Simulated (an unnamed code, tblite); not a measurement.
Cost and result up the ladder for AlMe2(OtBu) (C6H15AlO) (23 atoms). Total charge 0; singlet. Geometry: r2SCAN-D4/def2-SVP.

| atom | x (Å) | y (Å) | z (Å) |
| --- | --- | --- | --- |
| Al1 | 0.580 | 1.383 | -0.908 |
| C2 | -0.163 | 1.695 | -2.688 |
| H3 | 0.363 | 2.487 | -3.248 |
| H4 | -1.225 | 1.993 | -2.624 |
| H5 | -0.143 | 0.778 | -3.303 |
| C6 | 1.911 | 2.537 | -0.061 |
| H7 | 2.788 | 1.958 | 0.277 |
| H8 | 1.499 | 3.018 | 0.844 |
| H9 | 2.276 | 3.341 | -0.721 |
| O10 | 0.024 | 0.046 | -0.041 |
| C11 | -0.436 | -1.060 | 0.686 |
| C12 | -1.894 | -1.328 | 0.298 |
| C13 | 0.440 | -2.267 | 0.333 |
| C14 | -0.329 | -0.743 | 2.181 |
| H15 | -2.305 | -2.192 | 0.844 |
| H16 | -2.513 | -0.446 | 0.525 |
| H17 | -1.967 | -1.530 | -0.783 |
| H18 | 0.381 | -2.474 | -0.748 |
| H19 | 0.120 | -3.169 | 0.878 |
| H20 | 1.491 | -2.059 | 0.589 |
| H21 | -0.936 | 0.143 | 2.424 |
| H22 | 0.717 | -0.526 | 2.448 |
| H23 | -0.680 | -1.585 | 2.798 |

The unnamed code on 4 threads of Intel Xeon Platinum 8488C on a shared host; xTB runs through tblite. Times are rough, summed over both states, and most runs start from the orbitals of an earlier one. PBE-QIDH/def2-TZVP serves as the yardstick here, not as an exact answer. The other state is a doublet.

The xTB rows come from tblite. Correlated methods freeze 12 core orbitals.

Raw xTB energies of ions are shifted by several eV.

```json
{"level": "GFN2-xTB", "functions": "52", "vertical IE (eV)": "12.61", "difference from PBE-QIDH/def2-TZVP (eV)": "3.17"}
{"level": "GFN1-xTB", "functions": "67", "vertical IE (eV)": "13.44", "difference from PBE-QIDH/def2-TZVP (eV)": "3.99"}
{"level": "PBE-D4/def2-TZVP", "functions": "344", "wall time": "11 s", "vertical IE (eV)": "8.39", "difference from PBE-QIDH/def2-TZVP (eV)": "-1.05"}
{"level": "PBE0-D4/def2-TZVP", "functions": "344", "wall time": "35 s", "vertical IE (eV)": "8.83", "difference from PBE-QIDH/def2-TZVP (eV)": "-0.62"}
{"level": "PBE-QIDH/def2-TZVP", "functions": "344", "wall time": "46 s", "vertical IE (eV)": "9.45", "difference from PBE-QIDH/def2-TZVP (eV)": "0.00"}
```
